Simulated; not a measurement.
Results of a calculation; reference values are marked as such.
Species: Sg. Configuration: [Rn] 5f14 6d4 7s2. Code: a radial shooting solver on a logarithmic mesh with Libxc functionals. Model: scalar-relativistic Kohn-Sham, PBE, spin-unpolarised, spherical densities, point nucleus; hard spherical wall at 1.5 bohr.

Unscreened Slater integrals over Kohn-Sham orbitals (eV). Empty in this configuration: 6f.

integral    value
F0(7s,7s)  26.572
F0(7s,6d)  26.152
G2(7s,6d)  4.6613
F0(7s,6p)  25.884
G1(7s,6p)  3.3828
F0(7s,5f)  28.315
G3(7s,5f)  3.8228
F0(7s,6f)  27.070
G3(7s,6f)  5.4027
F0(6d,6d)  26.036
F2(6d,6d)  13.366
F4(6d,6d)  9.5098
F0(6d,6p)  25.805
F2(6d,6p)  13.662
G1(6d,6p)  16.341
G3(6d,6p)  10.742
F0(6d,5f)  27.834
F2(6d,5f)  13.154
F4(6d,5f)  8.3025
G1(6d,5f)  4.8795
G3(6d,5f)  5.2899
G5(6d,5f)  4.6935
F0(6d,6f)  26.801
F2(6d,6f)  12.855
F4(6d,6f)  8.8600
G1(6d,6f)  15.694
G3(6d,6f)  9.8567
G5(6d,6f)  7.4637
F0(6p,6p)  25.699
F2(6p,6p)  14.304
F0(6p,5f)  27.580
F2(6p,5f)  13.626
G2(6p,5f)  6.9532
G4(6p,5f)  6.0449
F0(6p,6f)  26.412
F2(6p,6f)  12.824
G2(6p,6f)  9.9352
G4(6p,6f)  7.2822
F0(5f,5f)  30.956
F2(5f,5f)  16.713
F4(5f,5f)  11.392
F6(5f,5f)  8.5488
F0(5f,6f)  28.955
F2(5f,6f)  13.293
F4(5f,6f)  8.2999
F6(5f,6f)  5.9318
G0(5f,6f)  3.5083
G2(5f,6f)  5.2310
G4(5f,6f)  4.8621
G6(5f,6f)  4.2300
F0(6f,6f)  27.892
F2(6f,6f)  12.971
F4(6f,6f)  8.8608
F6(6f,6f)  6.9116

Derived for the open shells (J is the average intra-shell exchange parameter used in DFT+U). 6d: Racah B = F2/49 - 5 F4/441 = 0.1649 eV, C = 35 F4/441 = 0.7547 eV, C/B = 4.58, F4/F2 = 0.712, J = (F2 + F4)/14 = 1.634 eV.

Time and hardware: the calculation behind this took 0.27 s of wall time on one thread (processor not recorded).
